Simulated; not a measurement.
Input (CCSD(T)/aug-cc-pV(D+d)Z):
A basis named .json is the Basis Set Exchange file of that set.

Input:
```yaml
crystal:
  periodic: [false, false, false]
  atoms:
    - {symbol: Si, position_ang: [-0.05872725, -0.00724287, 0.33203254]}
    - {symbol: O, position_ang: [-0.80451231, 1.24763084, -0.42874358]}
    - {symbol: O, position_ang: [-0.60542083, -1.35098264, -0.42794507]}
    - {symbol: O, position_ang: [1.57349692, 0.03044867, 0.24881180]}
    - {symbol: H, position_ang: [-0.35253913, 0.00772890, 1.77202935]}
    - {symbol: H, position_ang: [-0.67042272, 2.13553562, -0.08857832]}
    - {symbol: H, position_ang: [-1.45365963, -1.29023132, -0.87461771]}
    - {symbol: H, position_ang: [1.99029259, -0.16840815, -0.59427406]}
basis:
  gaussian:
    orbitals: aug-cc-pV_D+d_Z.json
magnetization: {spin_polarized: false}
correlation: {method: ccsd_t, electrons: outside_noble_gas}
output: {forces: true}
```

Output:

```
Functional definition: HF
integrals: 0.33 GiB planned
1337 factors; integrals over basis functions are off by at most 7.7e-4 eV
mean field: 0.61 GiB planned
mean field evaluation 1: about -14036.7826 eV, gradient 5.5e1 eV
mean field evaluation 2: about -14037.0279 eV, gradient 5.5e1 eV
mean field evaluation 4: about -14042.4376 eV, gradient 2.9e0 eV
mean field evaluation 8: about -14042.4787 eV, gradient 1.1e-1 eV
mean field evaluation 16: about -14040.2441 eV, gradient 3.3e1 eV
mean field -14042.47880273 eV, -516.0515776665 hartree, gradient 1.5e-6 eV, S^2 0.000000; 0 other end points of the search recorded, 0 dependent functions left out
8 core orbitals not correlated
reference -14042.47880273 eV, -516.0515776665 hartree; 13, 13 occupied and 116, 116 virtual orbitals, 1337 factors
densities: 1.75 GiB planned
second order -19.27956600 eV of doubles, -0.00000000 eV of singles
coupled cluster: 0.97 GiB planned
cycle   1  -19.31027172 eV  change   -3.1e-2 eV  update   1.0e-1
cycle   2  -19.74131669 eV  change   -4.3e-1 eV  update   2.7e-2
cycle   3  -19.85770605 eV  change   -1.2e-1 eV  update   1.5e-2
cycle   4  -19.84889702 eV  change    8.8e-3 eV  update   2.9e-3
cycle   5  -19.84709724 eV  change    1.8e-3 eV  update   1.3e-3
cycle   6  -19.84787603 eV  change   -7.8e-4 eV  update   3.7e-4
cycle   7  -19.84780839 eV  change    6.8e-5 eV  update   1.4e-4
cycle   8  -19.84770665 eV  change    1.0e-4 eV  update   4.4e-5
cycle   9  -19.84769563 eV  change    1.1e-5 eV  update   1.4e-5
cycle  10  -19.84770270 eV  change   -7.1e-6 eV  update   4.9e-6
perturbative correction -0.54942204 eV, -0.0201908875 hartree
the calculation of the forces begins
Total energy: -14062.87592747 eV, -516.8011581750 hartree
Atom 0 at    -0.058727    -0.007243     0.332033 Å, force    -0.166718     0.106027     0.689248 eV/Å
Atom 1 at    -0.804512     1.247631    -0.428744 Å, force    -0.444280     0.423731    -0.496823 eV/Å
Atom 2 at    -0.605421    -1.350983    -0.427945 Å, force    -0.100826    -0.697681    -0.331424 eV/Å
Atom 3 at     1.573497     0.030449     0.248812 Å, force     0.803611     0.020943     0.162236 eV/Å
Atom 4 at    -0.352539     0.007729     1.772029 Å, force    -0.008313    -0.004153     0.128120 eV/Å
Atom 5 at    -0.670423     2.135536    -0.088578 Å, force     0.040333     0.145416     0.083793 eV/Å
Atom 6 at    -1.453660    -1.290231    -0.874618 Å, force    -0.158841     0.038000    -0.067432 eV/Å
Atom 7 at     1.990293    -0.168408    -0.594274 Å, force     0.035034    -0.032283    -0.167718 eV/Å
Dipole moment:    -0.121670     0.244878    -0.169522 e Å
```
